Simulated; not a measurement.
The numbers below are computed, except where a source is named.
Problem. The mean radii <r> (bohr) of the occupied orbitals of an atom or ion are listed with their occupations. Code: a radial shooting solver on a logarithmic mesh with Libxc functionals. Model: Dirac Kohn-Sham, LDA (Slater exchange, VWN5 correlation), spin-unpolarised, spherical densities, finite nucleus; Fermi nuclear charge, rms radius of each element as measured or else 0.836 A^(1/3) + 0.57 fm.

| orbital | occ. | <r> |
|---|---|---|
| 1s1/2 | 2 | 0.01367 |
| 2s1/2 | 2 | 0.05659 |
| 2p1/2 | 2 | 0.04578 |
| 2p3/2 | 4 | 0.05600 |
| 3s1/2 | 2 | 0.1473 |
| 3p1/2 | 2 | 0.1383 |
| 3p3/2 | 4 | 0.1567 |
| 3d3/2 | 4 | 0.1351 |
| 3d5/2 | 6 | 0.1405 |
| 4s1/2 | 2 | 0.3204 |
| 4p1/2 | 2 | 0.3184 |
| 4p3/2 | 4 | 0.3551 |
| 4d3/2 | 4 | 0.3518 |
| 4d5/2 | 6 | 0.3628 |
| 4f5/2 | 6 | 0.3521 |
| 4f7/2 | 8 | 0.3575 |
| 5s1/2 | 2 | 0.6678 |
| 5p1/2 | 2 | 0.6945 |
| 5p3/2 | 4 | 0.7742 |
| 5d3/2 | 4 | 0.8682 |
| 5d5/2 | 6 | 0.8965 |
| 6s1/2 | 2 | 1.466 |
| 6p1/2 | 2 | 1.632 |
| 6p3/2 | 3 | 1.859 |
| 5f5/2 | 3 | 1.413 |
| 7s1/2 | 2 | 3.605 |
| 6d3/2 | 1 | 2.714 |
| 6f5/2 | 1 | 16.35 |

Name the element and its charge. Open shells, if any, fill j = l - 1/2 first.

Solution. Z = 92, uranium, charge 0: U in [Hg] 5f3 6p5 6d1 7s2 6f1. The 1s radius gives Z: for a bare nucleus <r> = (2 gamma + 1)/(2Z) with gamma = sqrt(1 - (Z/c)^2), 0.01349 bohr for Z = 92, and screening makes it slightly larger (0.01367 here). The occupations add up to 92, and the charge is Z minus that.

The calculation behind this took 0.3 s on one thread (processor not recorded).
